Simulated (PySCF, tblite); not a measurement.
Parent: `[CH3:1][C:2]1=[CH:3][P:4]([CH3:5])[CH2:6][CH2:7]1` with C2–C3–P4–C5 90°, C3–P4–C6–C7 16°, P4–C6–C7–C2 -20°, C1–C2–C7–C6 -167°, C6H11P.

The geometries are computed with GFN2-xTB (gas phase). One conformer each, not checked by frequencies here.

```
coordinate of the parent    value
                   C1–C2  1.493 Å
                   C2=C3  1.329 Å
                   C3–P4  1.821 Å
                   P4–C5  1.863 Å
                   P4–C6  1.871 Å
                   C6–C7  1.531 Å
                   C2–C7  1.504 Å
                C1–C2–C3   125.6°
                C1–C2–C7   118.5°
                C3–C2–C7   115.8°
                C2–C3–P4   115.0°
                C3–P4–C5    97.6°
                C3–P4–C6    89.0°
                C5–P4–C6    99.1°
                P4–C6–C7   108.5°
                C2–C7–C6   108.0°
```

Q: How does the shared frame change in `[CH3:1][C:2]1=[CH:3][P@@:4]([CH3:5])(=[S:6])[CH2:7][CH2:8]1` with C2–C3–P4–C5 99°, C3–P4–C7–C8 17°, P4–C7–C8–C2 -22°, C1–C2–C8–C7 -164°, C6H11PS? Atoms pair as C1 = C1, C2 = C2, C3 = C3, P4 = P4, C5 = C5, C6 = C7, C7 = C8 (parent first).

A: 
| parent | relative | value in the relative | change |
| --- | --- | --- | --- |
| C1–C2 | C1–C2 | 1.490 Å | -0.003 |
| C2=C3 | C2=C3 | 1.331 Å | +0.002 |
| C3–P4 | C3–P4 | 1.808 Å | -0.013 |
| P4–C5 | P4–C5 | 1.841 Å | -0.022 |
| P4–C6 | P4–C7 | 1.853 Å | -0.018 |
| C6–C7 | C7–C8 | 1.530 Å | -0.001 |
| C2–C7 | C2–C8 | 1.508 Å | +0.004 |
| C1–C2–C3 | C1–C2–C3 | 125.4° | -0.2 |
| C1–C2–C7 | C1–C2–C8 | 118.2° | -0.3 |
| C3–C2–C7 | C3–C2–C8 | 116.4° | +0.6 |
| C2–C3–P4 | C2–C3–P4 | 112.4° | -2.6 |
| C3–P4–C5 | C3–P4–C5 | 106.1° | +8.5 |
| C3–P4–C6 | C3–P4–C7 | 92.0° | +3.0 |
| C5–P4–C6 | C5–P4–C7 | 105.9° | +6.8 |
| P4–C6–C7 | P4–C7–C8 | 106.2° | -2.3 |
| C2–C7–C6 | C2–C8–C7 | 108.7° | +0.7 |

Of the parent's bonds, P4–C5 changes most (-0.022 Å). Bonds of the relative outside the shared frame: P4=S6 1.938 Å. Point group C1 → C1.

Q: How does the shared frame change in `[CH3:1][C:2]1=[CH:3][P+:4]([CH3:5])([CH3:6])[CH2:7][CH2:8]1` (charge +1), [C7H14P]+? Atoms pair as C1 = C1, C2 = C2, C3 = C3, P4 = P4, C5 = C5, C6 = C7, C7 = C8 (parent first).

A: 
```json
{"parent": "C1–C2", "relative": "C1–C2", "value in the relative": "1.481 Å", "change": "-0.012"}
{"parent": "C2=C3", "relative": "C2=C3", "value in the relative": "1.341 Å", "change": "+0.012"}
{"parent": "C3–P4", "relative": "C3–P4", "value in the relative": "1.776 Å", "change": "-0.045"}
{"parent": "P4–C5", "relative": "P4–C5", "value in the relative": "1.812 Å", "change": "-0.051"}
{"parent": "P4–C6", "relative": "P4–C7", "value in the relative": "1.826 Å", "change": "-0.045"}
{"parent": "C6–C7", "relative": "C7–C8", "value in the relative": "1.542 Å", "change": "+0.011"}
{"parent": "C2–C7", "relative": "C2–C8", "value in the relative": "1.503 Å", "change": "-0.001"}
{"parent": "C1–C2–C3", "relative": "C1–C2–C3", "value in the relative": "124.5°", "change": "-1.1"}
{"parent": "C1–C2–C7", "relative": "C1–C2–C8", "value in the relative": "118.5°", "change": "0.0"}
{"parent": "C3–C2–C7", "relative": "C3–C2–C8", "value in the relative": "116.9°", "change": "+1.1"}
{"parent": "C2–C3–P4", "relative": "C2–C3–P4", "value in the relative": "111.4°", "change": "-3.6"}
{"parent": "C3–P4–C5", "relative": "C3–P4–C5", "value in the relative": "113.2°", "change": "+15.6"}
{"parent": "C3–P4–C6", "relative": "C3–P4–C7", "value in the relative": "95.1°", "change": "+6.1"}
{"parent": "C5–P4–C6", "relative": "C5–P4–C7", "value in the relative": "112.4°", "change": "+13.3"}
{"parent": "P4–C6–C7", "relative": "P4–C7–C8", "value in the relative": "105.6°", "change": "-2.9"}
{"parent": "C2–C7–C6", "relative": "C2–C8–C7", "value in the relative": "110.2°", "change": "+2.2"}
```

Of the parent's bonds, P4–C5 changes most (-0.051 Å). Bonds of the relative outside the shared frame: P4–C6 1.811 Å. Point group C1 → C1.
